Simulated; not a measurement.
The numbers below are computed, except where a source is named.
Species: Tc. Configuration: [Kr] 4d4.75 5s2 4f0.25 (fractional occupations, a model configuration).

Level of theory: scalar-relativistic Kohn-Sham, LDA (Slater exchange, Perdew-Wang correlation), spin-polarised, spherical densities, finite nucleus; open shells are filled with parallel spins first (spin-orbit coupling, left out, can overturn this in heavy ions); Fermi nuclear charge, rms radius 4.4112 fm (a radial shooting solver on a logarithmic mesh with Libxc functionals).

Energy parts (eV):
part                       energy
total                 -116498.684
kinetic                120256.081
electron-nucleus      -280786.409
Hartree                 47402.749
exchange-correlation    -3371.105

Orbitals (lengths in bohr, moments of r in powers of bohr; r(90%) holds 90 % of the orbital's charge):
orbital  occ.  eigenvalue (eV)  r(90%)      <r^4>
1s up       1        -20841.71  0.0615  6.543e-06
1s down     1        -20841.70  0.0615  6.543e-06
2s up       1        -2976.352   0.231   0.001202
2s down     1        -2975.762   0.231   0.001202
2p up       3        -2666.007   0.212  0.0008596
2p down     3        -2665.546   0.212  0.0008594
3s up       1        -519.7388   0.615    0.06091
3s down     1        -519.3147   0.615    0.06077
3p up       3        -417.8994   0.630    0.06666
3p down     3        -417.4373   0.630    0.06643
3d up       5        -252.5680   0.638    0.07068
3d down     5        -251.9489   0.637    0.07020
4s up       1         -76.8040    1.54      2.434
4s down     1         -73.9414    1.53      2.405
4p up       3         -48.8623    1.74      3.935
4p down     3         -45.8358    1.73      3.934
4d up    4.75         -10.0677    2.67      23.02
4d down     0          -7.1809    2.88      32.75
4f up    0.25          -0.1872    50.5    3102000
4f down     0          -0.1703    50.9    3203000
5s up       1          -7.3379    4.57      186.9
5s down     1          -6.1304    4.94      252.8
5p up       0          -3.0125    6.22      646.0
5p down     0          -2.4587    6.82      931.3
5d up       0          -0.2587    46.7    2189000
5d down     0          -0.2415    47.0    2225000
5f up       0          -0.0258    75.1  1.447e+07
6s up       0          -0.5758    17.3      43380
6s down     0          -0.5007    20.2      77500

The highest occupied level is 4f up at -0.187 eV. The configuration is held as typed, so some empty levels lie below it. Summed over all electrons, <r^2> = 456.4 bohr^2, which gives a Langevin (diamagnetic) susceptibility term of -361 x 10^-6 cm^3/mol. The density falls to 0.001 e/bohr^3 at r = 4.65 bohr. The electron density at the nucleus is 1.018e+05 e/bohr^3 (large components only). The spin density at the nucleus is 0.118 e/bohr^3 (1s -0.080, 2s -0.862, 3s 0.078, 4s -2.276, 5s 3.258).

Time and hardware: the run behind this took 0.32 s of wall time on one thread (processor not recorded).
